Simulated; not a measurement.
Values are calculated unless marked as measured or tabulated.
Cs IV, 52 electrons, occupied as [Kr] 4d9 5s2 5p5 (not the ground configuration). Level of theory: Dirac Kohn-Sham, PBE, spin-unpolarised, spherical densities, finite nucleus; open shells fill j = l - 1/2 first; Fermi nuclear charge, rms radius 4.8041 fm (a radial shooting solver on a logarithmic mesh with Libxc functionals).

Spin-orbit splittings of the eigenvalues, e(l+1/2) - e(l-1/2), with zeta = 2 splitting/(2l+1) and mean radii in bohr:

shell  occ.  splitting (eV)  zeta (eV)  <r> j=l-1/2  <r> j=l+1/2
2p        6           352.3      234.8      0.09403      0.09992
3p        6           67.56      45.04       0.2886       0.3004
3d       10           14.35      5.740       0.2712       0.2749
4p        6           14.02      9.346       0.7153       0.7419
4d        9           2.377     0.9510       0.8151       0.8248
5p        5           2.150      1.433        1.818        1.884

Timing: the calculation behind this needed 0.09 s of wall time on one thread (processor not recorded).
